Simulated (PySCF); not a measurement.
One molecule, a ladder of functionals, a line

Molecule: `[se]1cn[c]([GeH3])n1`, C₂H₄GeN₂Se.

Numbering as in the mapped SMILES `[GeH3:1][c:2]1[n:3][cH:4][se:5][n:6]1`; H(Xn) means a hydrogen on atom n.

GIAO shieldings (ppm, equivalent atoms averaged) in PySCF 2.14 on the PBE0-D3(BJ)/def2-SVP geometry, basis pcSseg-1, gas phase, non-relativistic:

| functional | exact exchange (%) | σ(Ge1) | σ(Se5) |
| --- | --- | --- | --- |
| BLYP | 0 | 1499.0 | 441.1 |
| BP86 | 0 | 1511.4 | 482.2 |
| PBE | 0 | 1518.2 | 494.1 |
| B3LYP | 20 | 1541.0 | 479.9 |
| PBE0 | 25 | 1569.3 | 547.2 |
| BHandHLYP | 50 | 1603.9 | 562.6 |
| HF | 100 | 1703.9 | 766.3 |

Question: Fit each shielding as a line in the percentage of exact exchange.

Answer: σ(Ge1) = 1509.8 + 1.94 x (rms 7.3 ppm); σ(Se5) = 460.2 + 2.83 x (rms 28.5 ppm). The functionals also differ in their semilocal parts, which the line can't hold; Hartree–Fock has no correlation at all.

Question: What does the line predict for mPW1PW91 (25 %), and what does the run give?

Answer: σ(Ge1): 1558.3 predicted, 1561.0 computed; σ(Se5): 531.0 predicted, 532.5 computed ppm.

Run times: 8 timed runs behind this (inputs of 10 atoms) needed 7.6 to 18 s of wall time each (median 11 s), on one thread of AMD EPYC 9R45. Of these: HF/pcSseg-1 NMR shielding, 7.6 s; BP86/pcSseg-1 NMR shielding, 18 s. Each time covers all that its run computed. The hosts were shared with other jobs, which can slow a run.
